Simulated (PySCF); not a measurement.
BH2O3, charge -1, multiplicity 1. Atoms are numbered in the order given.

```xyz
6

O      0.0000     0.0000     1.4881
B      0.0000     0.0000     0.2066
O      0.0000     1.2117    -0.6143
O      0.0000    -1.2117    -0.6143
H      0.0000     1.0262    -1.5547
H      0.0000    -1.0262    -1.5547
```
Charge -1, spin multiplicity 1.

The structure is a stationary point at ωB97X-D3(BJ)/def2-SVPD. The spin state was assumed, not searched. The isomer is the one that the SMILES or the coordinates give; other isomers of the formula were not compared. Other conformers were not sampled.

All values below come from PBE/def2-TZVPD run with PySCF.

Mulliken values depend strongly on the basis, most of all with diffuse functions as here. ESP charges are fitted to the potential on shells at 1.4 to 2.0 van der Waals radii. Atomic charges (e):

| atom | Mulliken | meta-Löwdin | ESP fit | IAO |
|---|---|---|---|---|
| O1 | -0.70 | -0.71 | -0.89 | -0.74 |
| B2 | 0.40 | 0.40 | 0.84 | 0.45 |
| O3 | -0.51 | -0.63 | -0.80 | -0.67 |
| O4 | -0.51 | -0.63 | -0.80 | -0.67 |
| H5 | 0.16 | 0.29 | 0.33 | 0.31 |
| H6 | 0.16 | 0.29 | 0.33 | 0.31 |
